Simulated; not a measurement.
Bk XCIII, 5 electrons, occupied as [He] 2s2 2p1. Method: non-relativistic Kohn-Sham, PBE, spin-polarised, spherical densities, point nucleus; open shells are filled with parallel spins first (spin-orbit coupling, left out, can overturn this in heavy ions); relativity is left out, which matters for an element this heavy; computed with a radial shooting solver on a logarithmic mesh with Libxc functionals.

Radial electron density D(r) = 4 pi r^2 rho(r):

```
   r/bohr * D(r) (the largest magnitude, 114, reaches the edge; | marks zero)
0.0007593 | *
  0.00092 |  *
 0.001106 |   *
  0.00134 |    *
 0.001624 |       *
 0.001967 |         *
 0.002384 |             *
 0.002888 |                  *
   0.0035 |                       *
  0.00424 |                              *
 0.005097 |                                     *
 0.006176 |                                            *
 0.007483 |                                                  *
 0.009067 |                                                      *
  0.01099 |                                                      *
  0.01331 |                                                  *
  0.01613 |                                           *
  0.01954 |                                 *
  0.02349 |                         *
  0.02846 |                    *
  0.03449 |                    *
  0.04179 |                       *
  0.05063 |                         *
  0.06135 |                      *
  0.07434 |                *
  0.09007 |        *
   0.1083 |   *
   0.1312 |*
    0.159 *
   0.1926 *
```

D(r) has 2 maxima, at r = 0.0101, 0.0502 bohr, and minima at 0.0311 bohr, inside which lie 2.19 electrons.

The calculation behind this took 0.05 s (wall time) on one thread (processor not recorded).
